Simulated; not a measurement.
## Nudged elastic band run: CH5AlBrFSi

Input:

```yaml
crystal:
  periodic: [false, false, false]
  atoms:
    - { symbol: F, position_ang: [-2.89831, 0.350115, 1.000667] }
    - { symbol: C, position_ang: [-1.637524, 0.180688, 0.981441] }
    - { symbol: Br, position_ang: [-0.505209, 2.450654, 0.622091] }
    - { symbol: Al, position_ang: [-0.459206, 0.40256, -0.700335] }
    - { symbol: Si, position_ang: [1.693303, -0.80317, -0.510373] }
    - { symbol: H, position_ang: [-1.267854, 0.081892, 2.002852] }
    - { symbol: H, position_ang: [-1.341825, 0.493711, -2.002593] }
    - { symbol: H, position_ang: [1.638198, -2.140438, -1.166346] }
    - { symbol: H, position_ang: [2.058555, -1.02935, 0.917475] }
    - { symbol: H, position_ang: [2.802971, -0.037762, -1.141879] }
basis:
  gaussian: { orbitals: def2-SVP }
hamiltonian:
  xc: hf
neb:
  order_check: false
  images: 5
  f_tol: 0.05
  max_iterations: 60
  final_atoms:
    - { symbol: F, position_ang: [-3.00768058, 0.2696708, 0.62765136] }
    - { symbol: C, position_ang: [-1.77072422, 0.00024639, 0.74207955] }
    - { symbol: Br, position_ang: [-0.4948867, 2.16503955, 1.31364152] }
    - { symbol: Al, position_ang: [-0.31893824, 0.64948873, -0.58212859] }
    - { symbol: Si, position_ang: [1.72301582, -0.74629782, -0.49819394] }
    - { symbol: H, position_ang: [-1.58385908, -0.45100338, 1.71735025] }
    - { symbol: H, position_ang: [-0.97603326, 1.22825381, -1.89195162] }
    - { symbol: H, position_ang: [1.85574746, -1.42515306, 0.82165147] }
    - { symbol: H, position_ang: [2.94865149, 0.06953129, -0.70813293] }
    - { symbol: H, position_ang: [1.70780631, -1.81087631, -1.53896709] }
  initial_path:
    images:
      - { positions_ang: [[-2.89831, 0.350115, 1.000667], [-1.637524, 0.180688, 0.981441], [-0.505209, 2.450654, 0.622091], [-0.459206, 0.40256, -0.700335], [1.693303, -0.80317, -0.510373], [-1.267854, 0.081892, 2.002852], [-1.341825, 0.493711, -2.002593], [1.638198, -2.140438, -1.166346], [2.058555, -1.02935, 0.917475], [2.802971, -0.037762, -1.141879]] }
      - { positions_ang: [[-2.83604629, 0.56371596, 0.88141004], [-1.58391912, 0.33279388, 0.97134725], [-0.50819399, 2.3498434, 0.96292909], [-0.4699336, 0.25855264, -0.69250336], [1.68364573, -0.80513353, -0.53109623], [-1.34956572, 0.00366346, 1.90682271], [-1.33214796, 0.31264068, -2.02637431], [1.6772553, -2.15849874, -1.11616433], [2.09845933, -0.89844339, 0.88874932], [2.70354532, -0.01023438, -1.24212018]] }
      - { positions_ang: [[-2.77378259, 0.77731693, 0.76215308], [-1.53031424, 0.48489976, 0.96125349], [-0.51117899, 2.24903281, 1.30376718], [-0.4806612, 0.11454529, -0.68467172], [1.67398847, -0.80709706, -0.55181947], [-1.43127744, -0.07456507, 1.81079342], [-1.32247092, 0.13157035, -2.05015562], [1.7163126, -2.17655948, -1.06598265], [2.13836366, -0.76753677, 0.86002365], [2.60411965, 0.01729324, -1.34236135]] }
      - { positions_ang: [[-2.71151888, 0.99091789, 0.64289611], [-1.47670936, 0.63700565, 0.95115974], [-0.51416398, 2.14822221, 1.64460527], [-0.4913888, -0.02946207, -0.67684009], [1.6643312, -0.80906058, -0.5725427], [-1.51298916, -0.15279361, 1.71476413], [-1.31279388, -0.04949997, -2.07393693], [1.7553699, -2.19462022, -1.01580098], [2.17826799, -0.63663016, 0.83129797], [2.50469397, 0.04482086, -1.44260253]] }
      - { positions_ang: [[-2.81023945, 0.75050219, 0.63781453], [-1.57471431, 0.42475256, 0.88146634], [-0.50773822, 2.15382799, 1.53428402], [-0.43390528, 0.19685487, -0.64526959], [1.68389274, -0.78813966, -0.54775978], [-1.53661246, -0.25219686, 1.71562617], [-1.20054034, 0.37641795, -2.01327516], [1.78882909, -1.93813117, -0.40331683], [2.43506249, -0.40124301, 0.31815434], [2.23906475, -0.57374486, -1.47472405]] }
      - { positions_ang: [[-2.90896001, 0.5100865, 0.63273295], [-1.67271926, 0.21249948, 0.81177295], [-0.50131246, 2.15943377, 1.42396277], [-0.37642176, 0.4231718, -0.61369909], [1.70345428, -0.76721874, -0.52297686], [-1.56023577, -0.35160012, 1.71648821], [-1.0882868, 0.80233588, -1.95261339], [1.82228828, -1.68164212, 0.20916732], [2.69185699, -0.16585586, -0.1949893], [1.97343553, -1.19231059, -1.50684557]] }
      - { positions_ang: [[-3.00768058, 0.2696708, 0.62765136], [-1.77072422, 0.00024639, 0.74207955], [-0.4948867, 2.16503955, 1.31364152], [-0.31893824, 0.64948873, -0.58212859], [1.72301582, -0.74629782, -0.49819394], [-1.58385908, -0.45100338, 1.71735025], [-0.97603326, 1.22825381, -1.89195162], [1.85574746, -1.42515306, 0.82165147], [2.94865149, 0.06953129, -0.70813293], [1.70780631, -1.81087631, -1.53896709]] }
```

Command:

```bash
$ dft run input.yaml --threads 2 --pin off --max-ram 3072MiB --backend cpu --events-out ev --progress --plain --runs-dir out
```

Output, in part (warnings, iteration lines, the closing report on the highest movable image, with atoms numbered from 0):

```
NEB end point (image 0): max|allowed force component| = 4.366e-2 eV/Å (the criterion of neb.relax_end_points is 1.000e-2)
NEB end point (image 6): max|allowed force component| = 1.111e-2 eV/Å (the criterion of neb.relax_end_points is 1.000e-2)
NEB iter   1: max|band force component| = 1.592e1 eV/Å  barrier→ = 6.0121 eV  barrier← = 6.0123 eV  Δτ_max = 0.1997 Å  (258 SCF iters)
NEB iter   2: max|band force component| = 6.434e0 eV/Å  barrier→ = 1.6774 eV  barrier← = 1.6776 eV  Δτ_max = 0.2000 Å  (178 SCF iters)
NEB iter   3: max|band force component| = 2.515e0 eV/Å  barrier→ = 0.4673 eV  barrier← = 0.4675 eV  Δτ_max = 0.1984 Å  (181 SCF iters)
NEB iter   4: max|band force component| = 1.199e0 eV/Å  barrier→ = 0.2261 eV  barrier← = 0.2263 eV  Δτ_max = 0.1993 Å  (174 SCF iters)
NEB iter   5: max|band force component| = 8.386e-1 eV/Å  barrier→ = 0.1725 eV  barrier← = 0.1727 eV  Δτ_max = 0.1994 Å  (176 SCF iters)
NEB iter   6: max|band force component| = 4.779e-1 eV/Å  barrier→ = 0.1197 eV  barrier← = 0.1199 eV  CI = image 3  Δτ_max = 0.1985 Å  (171 SCF iters)
NEB iter   7: max|band force component| = 3.157e-1 eV/Å  barrier→ = 0.1015 eV  barrier← = 0.1017 eV  CI = image 3  Δτ_max = 0.1990 Å  (175 SCF iters)
NEB iter   8: max|band force component| = 3.060e-1 eV/Å  barrier→ = 0.0800 eV  barrier← = 0.0802 eV  CI = image 3  Δτ_max = 0.0939 Å  (172 SCF iters)
NEB iter   9: max|band force component| = 2.617e-1 eV/Å  barrier→ = 0.0691 eV  barrier← = 0.0693 eV  CI = image 3  Δτ_max = 0.0646 Å  (178 SCF iters)
NEB iter  10: max|band force component| = 1.923e-1 eV/Å  barrier→ = 0.0583 eV  barrier← = 0.0585 eV  CI = image 3  Δτ_max = 0.1984 Å  (174 SCF iters)
NEB iter  11: max|band force component| = 1.003e0 eV/Å  barrier→ = 0.0708 eV  barrier← = 0.0710 eV  CI = image 1  Δτ_max = 0.1001 Å  (184 SCF iters)
NEB iter  12: max|band force component| = 8.643e-1 eV/Å  barrier→ = 0.0558 eV  barrier← = 0.0560 eV  CI = image 5  Δτ_max = 0.1015 Å  (184 SCF iters)
NEB iter  13: max|band force component| = 1.156e0 eV/Å  barrier→ = 0.0713 eV  barrier← = 0.0715 eV  CI = image 1  Δτ_max = 0.0503 Å  (181 SCF iters)
NEB iter  14: max|band force component| = 7.845e-1 eV/Å  barrier→ = 0.0664 eV  barrier← = 0.0666 eV  CI = image 3  Δτ_max = 0.0988 Å  (185 SCF iters)
NEB iter  15: max|band force component| = 4.008e-1 eV/Å  barrier→ = 0.0475 eV  barrier← = 0.0477 eV  CI = image 3  Δτ_max = 0.0730 Å  (180 SCF iters)
NEB iter  16: max|band force component| = 3.021e-1 eV/Å  barrier→ = 0.0442 eV  barrier← = 0.0444 eV  CI = image 3  Δτ_max = 0.0375 Å  (185 SCF iters)
NEB iter  17: max|band force component| = 1.600e-1 eV/Å  barrier→ = 0.0423 eV  barrier← = 0.0425 eV  CI = image 3  Δτ_max = 0.0996 Å  (172 SCF iters)
NEB iter  18: max|band force component| = 5.369e-1 eV/Å  barrier→ = 0.0530 eV  barrier← = 0.0532 eV  CI = image 4  Δτ_max = 0.0500 Å  (174 SCF iters)
NEB iter  19: max|band force component| = 3.946e-1 eV/Å  barrier→ = 0.0371 eV  barrier← = 0.0373 eV  CI = image 3  Δτ_max = 0.1004 Å  (178 SCF iters)
NEB iter  20: max|band force component| = 2.009e0 eV/Å  barrier→ = 0.2040 eV  barrier← = 0.2042 eV  CI = image 5  Δτ_max = 0.0502 Å  (183 SCF iters)
NEB iter  21: max|band force component| = 1.426e0 eV/Å  barrier→ = 0.0994 eV  barrier← = 0.0996 eV  CI = image 5  Δτ_max = 0.1000 Å  (185 SCF iters)
NEB iter  22: max|band force component| = 5.892e-1 eV/Å  barrier→ = 0.0277 eV  barrier← = 0.0279 eV  CI = image 3  Δτ_max = 0.0820 Å  (184 SCF iters)
NEB iter  23: max|band force component| = 1.407e-1 eV/Å  barrier→ = 0.0242 eV  barrier← = 0.0244 eV  CI = image 3  Δτ_max = 0.1207 Å  (182 SCF iters)
NEB iter  24: max|band force component| = 4.158e-1 eV/Å  barrier→ = 0.0224 eV  barrier← = 0.0226 eV  CI = image 3  Δτ_max = 0.0604 Å  (181 SCF iters)
NEB iter  25: max|band force component| = 1.276e-1 eV/Å  barrier→ = 0.0215 eV  barrier← = 0.0217 eV  CI = image 3  Δτ_max = 0.0277 Å  (179 SCF iters)
NEB iter  26: max|band force component| = 6.515e-2 eV/Å  barrier→ = 0.0205 eV  barrier← = 0.0207 eV  CI = image 3  Δτ_max = 0.1209 Å  (181 SCF iters)
NEB iter  27: max|band force component| = 8.675e-1 eV/Å  barrier→ = 0.0398 eV  barrier← = 0.0400 eV  CI = image 4  Δτ_max = 0.0604 Å  (167 SCF iters)
NEB iter  28: max|band force component| = 2.457e-1 eV/Å  barrier→ = 0.0202 eV  barrier← = 0.0204 eV  CI = image 3  Δτ_max = 0.0426 Å  (171 SCF iters)
NEB iter  29: max|band force component| = 5.810e-2 eV/Å  barrier→ = 0.0200 eV  barrier← = 0.0202 eV  CI = image 3  Δτ_max = 0.1224 Å  (162 SCF iters)
NEB iter  30: max|band force component| = 7.774e-1 eV/Å  barrier→ = 0.0787 eV  barrier← = 0.0789 eV  CI = image 2  Δτ_max = 0.0602 Å  (167 SCF iters)
NEB iter  31: max|band force component| = 3.599e-1 eV/Å  barrier→ = 0.0278 eV  barrier← = 0.0280 eV  CI = image 2  Δτ_max = 0.1207 Å  (171 SCF iters)
NEB iter  32: max|band force component| = 1.663e0 eV/Å  barrier→ = 0.1151 eV  barrier← = 0.1153 eV  CI = image 5  Δτ_max = 0.0605 Å  (173 SCF iters)
NEB iter  33: max|band force component| = 1.065e0 eV/Å  barrier→ = 0.0536 eV  barrier← = 0.0538 eV  CI = image 5  Δτ_max = 0.0756 Å  (176 SCF iters)
NEB iter  34: max|band force component| = 7.177e-1 eV/Å  barrier→ = 0.0199 eV  barrier← = 0.0201 eV  CI = image 3  Δτ_max = 0.1090 Å  (176 SCF iters)
NEB iter  35: max|band force component| = 3.620e-1 eV/Å  barrier→ = 0.0198 eV  barrier← = 0.0200 eV  CI = image 3  Δτ_max = 0.1209 Å  (163 SCF iters)
NEB iter  36: max|band force component| = 6.316e-1 eV/Å  barrier→ = 0.0463 eV  barrier← = 0.0465 eV  CI = image 2  Δτ_max = 0.0594 Å  (165 SCF iters)
NEB iter  37: max|band force component| = 3.969e-1 eV/Å  barrier→ = 0.0320 eV  barrier← = 0.0322 eV  CI = image 2  Δτ_max = 0.0605 Å  (179 SCF iters)
NEB iter  38: max|band force component| = 1.458e0 eV/Å  barrier→ = 0.0738 eV  barrier← = 0.0740 eV  CI = image 5  Δτ_max = 0.0303 Å  (175 SCF iters)
NEB iter  39: max|band force component| = 7.074e-1 eV/Å  barrier→ = 0.0208 eV  barrier← = 0.0210 eV  CI = image 5  Δτ_max = 0.0602 Å  (164 SCF iters)
NEB iter  40: max|band force component| = 3.865e-1 eV/Å  barrier→ = 0.0199 eV  barrier← = 0.0201 eV  CI = image 3  Δτ_max = 0.0539 Å  (180 SCF iters)
NEB iter  41: max|band force component| = 1.904e-1 eV/Å  barrier→ = 0.0198 eV  barrier← = 0.0200 eV  CI = image 3  Δτ_max = 0.0078 Å  (163 SCF iters)
NEB iter  42: max|band force component| = 2.268e-2 eV/Å  barrier→ = 0.0198 eV  barrier← = 0.0200 eV  CI = image 3  Δτ_max = 0.0000 Å  (339 SCF iters)
Total energy: -88242.77219019 eV, -3242.8620648904 hartree
Atom 0 at    -2.982399     0.269746     0.721079 Å, force     0.002405    -0.001635     0.000615 eV/Å
Atom 1 at    -1.736845     0.034300     0.815619 Å, force    -0.005563     0.001330    -0.001244 eV/Å
Atom 2 at    -0.495223     2.257154     1.199903 Å, force     0.000550     0.000033    -0.000638 eV/Å
Atom 3 at    -0.340755     0.620457    -0.594878 Å, force     0.001445     0.000963     0.000973 eV/Å
Atom 4 at     1.719145    -0.759486    -0.522917 Å, force     0.000417     0.000014    -0.000293 eV/Å
Atom 5 at    -1.512647    -0.346327     1.812938 Å, force     0.001003    -0.000141     0.000656 eV/Å
Atom 6 at    -1.058202     1.098902    -1.914017 Å, force     0.000242    -0.000382     0.000060 eV/Å
Atom 7 at     1.397268    -2.162575    -0.131200 Å, force    -0.000097    -0.000252    -0.000194 eV/Å
Atom 8 at     2.703225    -0.244708     0.465699 Å, force    -0.000127    -0.000047    -0.000134 eV/Å
Atom 9 at     2.389531    -0.818563    -1.849226 Å, force    -0.000276     0.000116     0.000199 eV/Å
Dipole moment:    -0.355129    -0.470393     0.235851 e Å
```

It converged. A vibrational analysis at the climbing image gives one clearly imaginary mode, 66i cm⁻¹: a first-order saddle point.

Final band (atoms are numbered from 1 in the order of the input):

| image | path coordinate (Å) | energy (kcal/mol) | dihedral Br3–Al4–Si5–H10 (°) |
| --- | --- | --- | --- |
| 0 | 0.00 | 0.0 | -68 |
| 1 | 0.76 | 0.1 | -89 |
| 2 | 1.52 | 0.3 | -110 |
| 3 | 2.27 | 0.5 | -132 |
| 4 | 2.97 | 0.3 | -151 |
| 5 | 3.67 | 0.1 | -170 |
| 6 | 4.37 | 0.0 | 171 |

Time of the run: 13 min on 2 threads of Arm Neoverse N1, with other jobs on the host, peak memory 0.3 GiB.
